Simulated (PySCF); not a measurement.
Match each property card to its molecule.

Structures:
1. `c1cccc(F)c1`
2. `[O+]#[C-]->[Mo]123(<-[C-]#[O+])(<-[C-]#[O+])(<-[CH2]=[CH2]->1)(<-[CH2]=[CH2]->2)<-[CH2]=[CH2]->3`
3. `FCc1cn([SiH3])cc1C(F)(F)F`
4. `c1(c(c([pH]c1)F)C=C)OC`

Card P (geometry PBE0-D3(BJ)/def2-SVP):
* Rotational constants A, B, C: 0.675, 0.675, 0.656 GHz
* Static isotropic polarisability (B3LYP/def2-SVPD): 169.8 au
* 13C chemical shifts (computed TMS as zero) by class (GIAO B3LYP/pcSseg-1 (def2-TZVP on Mo)): 228.8 (3 C), 83.7 (6 C) ppm
* Strongest line among the 10 lowest singlet transitions (TDDFT B3LYP/def2-SVPD): S7/S8/S9 at 4.25 eV (292 nm, f = 0.267 summed over these states)
* Lowest triplet excitation (Tamm–Dancoff) (TDA B3LYP/def2-SVPD): 3.26 eV
* HOMO energy (B3LYP/def2-SVPD): -6.14 eV
* Point group: C3

Card Q (geometry PBE0-D3(BJ)/def2-SVP):
* Rotational constants A, B, C: 1.434, 1.052, 0.612 GHz
* Static isotropic polarisability (PBE0/def2-SVPD): 116.8 au
* Isotropic shieldings of nuclei other than C and H, by class (GIAO PBE/pcSseg-1): 191 (1 O), 261 (1 F), 385 (1 P) ppm
* Lowest triplet excitation (Tamm–Dancoff) (TDA PBE0/def2-SVPD): 2.58 eV
* Vertical ionisation energy (ΔSCF PBE0/def2-SVPD): 7.92 eV
* HOMO energy (PBE0/def2-SVPD): -6.28 eV

Card R (geometry GFN2-xTB):
- Rotational constants A, B, C: 5.736, 2.587, 1.783 GHz
- Static isotropic polarisability (wB97X-D/def2-SVPD): 66.4 au
- Strongest line among the 8 lowest singlet transitions (TDDFT wB97X-D/def2-SVPD): S3 at 7.26 eV (171 nm, f = 0.602)
- Lowest singlet excitation (TDDFT wB97X-D/def2-SVPD): 5.52 eV (225 nm, f = 0.012)
- Largest of the computed one-bond spin–spin couplings (means over like bonds) (B3LYP/pcJ-1, spin–dipole term left out for some pairs): 19F–13C -311.2, 13C–1H +167.9 (×2), 13C–1H +166.1 (×2), 13C–1H +165.2, 13C–13C +76.3 (×2), 13C–13C +63.1 (×2), 13C–13C +62.4 (×2) Hz
- 13C chemical shifts (computed TMS as zero) by class (GIAO PBE0/pcSseg-1): 173.1 (1 C), 135.7 (2 C), 128.9 (1 C), 121.4 (2 C) ppm
- Isotropic shieldings of nuclei other than C and H, by class (GIAO PBE0/pcSseg-1): 285 (1 F) ppm

Card S (geometry PBE0-D3(BJ)/def2-SVP):
* Rotational constants A, B, C: 0.983, 0.574, 0.390 GHz
* Static isotropic polarisability (CAM-B3LYP/def2-SVPD): 105.0 au
* Lowest singlet excitation (TDDFT CAM-B3LYP/def2-SVPD): 6.14 eV (202 nm, f = 0.024)
* 13C chemical shifts (computed TMS as zero) by class (GIAO PBE/pcSseg-2): 138.7 (1 C), 136.3 (1 C), 131.0 (1 C), 125.9 (1 C), 124.1 (1 C), 86.8 (1 C) ppm
* HOMO energy (CAM-B3LYP/def2-SVPD): -8.20 eV
* Dipole moment (CAM-B3LYP/def2-SVPD): 3.71 D

Species are written as SMILES; each is one conformer at its optimised geometry, gas phase (atoms past krypton carry core potentials, spin–orbit coupling is left out). Electronic properties by PySCF. NMR classes are plain means over equivalent atoms (diastereotopic ones count apart unless rotation or inversion swaps them), as if these changed places fast.

Q: Which card belongs to which structure?

A: P = 2, Q = 4, R = 1, S = 3. What ties each card to its structure:
- 1 (card R), C6H5F, monoisotopic mass 96.0 u, 7 heavy atoms: 6 C in 4 classes; the least shielded carbon (173.1 ppm) is an aromatic C–F carbon; an asymmetric top with C = 1.783 GHz, the highest such constant on the cards; polarisability 66.4 au for 50 electrons.
- 2 (card P), C9H12MoO3, monoisotopic mass 266.0 u, 13 heavy atoms: 9 C in 2 classes; point group C3; the least shielded carbon (228.8 ppm) is a carbon bonded to Mo and O; a symmetric top whose three constants happen to lie close together with C = 0.656 GHz; polarisability 169.8 au for 132 electrons. NMR values of atoms bound to Mo lack the spin–orbit term that these neighbours bring.
- 3 (card S), C6H7F4NSi, monoisotopic mass 197.0 u, 12 heavy atoms: 6 C in 6 classes; the least shielded carbon (138.7 ppm) is a CF3 carbon; an asymmetric top with C = 0.390 GHz, the lowest such constant on the cards; polarisability 105.0 au for 100 electrons; dipole 3.71 D.
- 4 (card Q), C7H8FOP, monoisotopic mass 158.0 u, 10 heavy atoms: an asymmetric top with C = 0.612 GHz; polarisability 116.8 au for 82 electrons.

One-bond C–F couplings are unscaled; at this level they come out some 30 % too large in size.

Run times: 12 timed runs behind this (inputs of 12 to 25 atoms) took 12 s to 5.8 min of wall time each (median 2.2 min), on 1 to 2 threads of various Arm Neoverse and Intel Xeon processors (where recorded). For example: PBE0/pcSseg-1 NMR shielding (12 atoms), 12 s on one thread; TDDFT wB97X-D/def2-SVPD (12 atoms), 27 s on one thread; B3LYP/pcSseg-1 Mo:def2-TZVP NMR shielding (25 atoms), 55 s on 2 threads; TDDFT B3LYP/def2-SVPD (25 atoms), 2.1 min on 2 threads; PBE/pcSseg-2 NMR shielding (19 atoms), 3.7 min on 2 threads; TDDFT PBE0/def2-SVPD (18 atoms), 5.8 min on one thread. This isn't a like-for-like benchmark. Some hosts were shared, so the times are rough.
